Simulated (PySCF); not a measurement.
H2OSTe (SMILES O[Te]S), singlet, geometry from GFN2-xTB (core potentials on Te).

Input for PySCF:
```python
from pyscf import gto, scf, dft
from pyscf.prop import polarizability

mol = gto.M(
    atom='''
Te    0.54520299   -0.00580676    0.04251679
O    -0.15605852   -1.78592363    0.57751236
H    -0.30806479   -2.35552582   -0.17849710
S    -1.55457082    0.97661555   -0.46367796
H    -1.92088919    1.31901721    0.76637287
''',
    basis='def2-svp',
    ecp={'Te': 'def2-svp'},
    verbose=4,
)

mf = dft.RKS(mol)
mf.xc = 'pbe'
mf.kernel()
alpha = mf.Polarizability().polarizability()[2, 2]
print('alpha_zz =', alpha)
```

Problem. Give the total energy at the level PySCF with PBE/def2-SVP, polarisability.

Solution. -742.1909 Eh

Problem. What HOMO-LUMO gap does PBE/def2-SVP, polarisability give?

Solution. 2.86 eV

Problem. Give the polarisability along z at the level PBE/def2-SVP, polarisability.

Solution. 38.1 bohr³

Problem. Give the number of basis functions at the level PBE/def2-SVP, polarisability.

Solution. 68

Problem. Give the dipole moment at the level PBE/def2-SVP, polarisability.

Solution. 0.65 D

Problem. Estimate the nuclear repulsion energy that PBE/def2-SVP, polarisability returns for this input.

Solution. 181.4410 Eh
